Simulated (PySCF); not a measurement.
## Curvature of the energy in the electron number along group 16, charge +1

Calculated with PySCF 2.14, in def2-TZVP, non-relativistic, def2-TZVP with the def2 core potential (28 electrons), ECP, def2-TZVP with the def2 core potential (60 electrons), ECP: one orbital is emptied in steps, and each cell gives the departure of E from the straight line at half an electron, in eV (from a cubic fit). The exact functional gives zero.

```csv
species,orbital,LDA,PBE,r2SCAN,PBE0,BHandHLYP,LC-wPBE,wB97X,UHF
O⁺,2p alpha,-2.32,-2.24,-2.01,-1.59,-0.94,-0.91,-0.93,0.38
S⁺,3p alpha,-1.39,-1.35,-1.23,-0.97,-0.60,-0.24,-0.33,0.18
Se⁺,4p alpha,-1.26,-1.22,-1.14,-0.88,-0.56,-0.17,-0.25,0.14
Te⁺,5p alpha,-1.09,-1.06,-0.98,-0.76,-0.50,-0.09,-0.17,0.11
Po⁺,6p alpha,-1.04,-1.01,-0.93,-0.73,-0.48,-0.07,-0.15,0.10
```

Task: How does the mean departure depend on the functional?

Result: LDA -1.42 eV; PBE -1.38 eV; r2SCAN -1.26 eV; PBE0 -0.98 eV; BHandHLYP -0.62 eV; LC-wPBE -0.30 eV; wB97X -0.36 eV; UHF 0.18 eV. Semilocal functionals are convex (delocalisation error), Hartree-Fock is concave or straight, and exact exchange removes curvature roughly in proportion to its share, so among the functionals the range-separated hybrids usually come closest to zero.

No spin-orbit coupling is included.

Cost: 40 timed runs behind this took 0.06 to 12 s of wall time each (median 2.1 s), on one thread of various AMD EPYC and Arm Neoverse processors. The hosts were shared with other jobs, which can slow a run.
